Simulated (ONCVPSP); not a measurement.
## chromium (Cr): ONCV pseudisation with Wu-Cohen, fully relativistic reference atom.

ONCVPSP 4.0.1 input, shortened (lines: element, Z, core and valence counts, functional; n l f; lmax; l rc ep ncon nbas qcut; lloc lpopt rc5 dvloc0; l nproj debl; icmod fcfact rcfact), Wu-Cohen, fully relativistic:

```
  Cr 24.00    5    2  -118130      upf
    1    0    2.00
    2    0    2.00
    2    1    6.00
    3    0    2.00
    3    1    6.00
    3    2    5.00
    4    0    1.00
    2
    0    1.55    0.00    4    8    3.60
    1    1.55    0.09    4    7    6.10
    2    1.85    0.00    4    9    9.60
    0    5    1.55    0.00
    0    0    1.10
    1    1    3.60
    2    2    1.10
    4    0.60    0.00
```

Open shells are filled in proportion to 2j + 1.

Problem. Does the generator finish with these settings?

Solution. No. ONCVPSP 4.0.1 stopped with "optimize: ERROR ps0norm > uunorm, code will stop": the continuity conditions at rc already need more norm inside rc than the all-electron wave has, so norm conservation cannot be met. It happened in the s channel.

The ONCVPSP run behind this lasted 0.38 s of wall time on one thread (processor not recorded).
